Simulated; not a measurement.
Ionisation ladder of plutonium, from Pu88+ to Pu93+. Each ion is in the ground configuration listed by NIST, and IE = E(next ion) - E(this ion), with E = 0 for the bare nucleus. Calculated with a radial shooting solver on a logarithmic mesh with Libxc functionals: Dirac Kohn-Sham, PBE, spin-unpolarised, spherical densities, finite nucleus; open shells fill j = l - 1/2 first; Fermi nuclear charge, rms radius 5.8948 fm.

species,configuration,E (hartree),"IE, Delta-SCF (eV)",-e(HOMO) (eV),HOMO,<r> HOMO (bohr),"IE, NIST (eV)",kind,error (eV)
Pu88+,[He] 2s2 2p2,-15115.4315,32948,32673,2p1/2,0.0427,32800,theory,+147.7
Pu89+,[He] 2s2 2p1,-13904.6258,33498,33223,2p1/2,0.0424,33400,theory,+97.8
Pu90+,[He] 2s2,-12673.6031,34288,34074,2s1/2,0.0527,34100,theory,+187.6
Pu91+,[He] 2s1,-11413.5561,34704,34499,2s1/2,0.0526,34626,theory,+78.6
Pu92+,[He],-10138.1929,137107,136216,1s1/2,0.0132,136305,theory,+801.5
Pu93+,1s1,-5099.6171,138768,137983,1s1/2,0.0131,138640,theory,+127.5

Reference values: NIST Atomic Spectra Database (exp. = measured, semi-emp. = semi-empirical, theory = theoretical value adopted there). Errors are taken from the NIST values before rounding. The ionisation energy per charge of the ion left behind rises most, in proportion, at Pu92+ ([He]), from 377.22 to 1474.3 eV. Spin polarisation and multiplet splitting are left out, so open shells lie too high by an amount that depends on their filling.

Beside tabulated values, note that spin-unpolarised runs miss the spin-polarisation part of the exchange energy of open shells.

Timing: 6 timed runs behind this took 0.02 to 0.04 s of wall time each (median 0.02 s), on one thread (processor not recorded).
